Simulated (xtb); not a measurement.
O$_{4}$Ru, triplet, from a rough starting geometry (GFN-xTB shapes and energies of metal compounds can be far from the true ones) (the triplet is an excited state: the ground state of RuO$_{4}$ is a closed-shell singlet, tetrahedral and without a dipole moment).

Here is a job for xtb.
```
$ xtb mol.xyz --gfn 2 --uhf 2 --opt vtight --json

# file mol.xyz
5

Ru    -0.01223793     0.01936391    -0.00996463
O      1.13587765     0.63311566    -0.88690787
O      0.73155645    -0.80711539     1.16280820
O     -0.84801405    -0.95027704    -0.80661477
O     -0.90028072     1.17312566     0.69214184
```

**Question.** Predict the dipole moment from GFN2-xTB in xtb.

**Answer.** 1.50 D

**Question.** Estimate the total energy at the end of the optimisation that GFN2-xTB returns for this input.

**Answer.** -19.1097 Eh
